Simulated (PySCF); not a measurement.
B(Cl)2(Me)(OH2) (CH5BCl2O), SMILES ClB(Cl)C.O (of its parts, which are bonded in the computed structure), neutral, multiplicity 1.

Geometry optimised at B3LYP-D3(BJ)/def2-SVP. The structure was generated by enumeration; whether it is a known compound was not checked.

All values below come from PBE/def2-TZVP (PySCF).

Symmetry labels are those of the subgroup Cs that the program uses (full group Cs).

Computed valence orbital energies around the gap with their symmetry:
```json
[
 {"orbital": "HOMO−7", "symmetry": "A\"", "energy (eV)": "-10.20"},
 {"orbital": "HOMO−6", "symmetry": "A'", "energy (eV)": "-9.24"},
 {"orbital": "HOMO−5", "symmetry": "A'", "energy (eV)": "-8.93"},
 {"orbital": "HOMO−4", "symmetry": "A\"", "energy (eV)": "-8.76"},
 {"orbital": "HOMO−3", "symmetry": "A'", "energy (eV)": "-7.71"},
 {"orbital": "HOMO−2", "symmetry": "A\"", "energy (eV)": "-7.42"},
 {"orbital": "HOMO−1", "symmetry": "A'", "energy (eV)": "-7.06"},
 {"orbital": "HOMO", "symmetry": "A\"", "energy (eV)": "-6.93"},
 {"orbital": "LUMO", "symmetry": "A'", "energy (eV)": "-1.07"},
 {"orbital": "LUMO+1", "symmetry": "A\"", "energy (eV)": "0.55"},
 {"orbital": "LUMO+2", "symmetry": "A'", "energy (eV)": "0.83"},
 {"orbital": "LUMO+3", "symmetry": "A'", "energy (eV)": "1.15"}
]
```
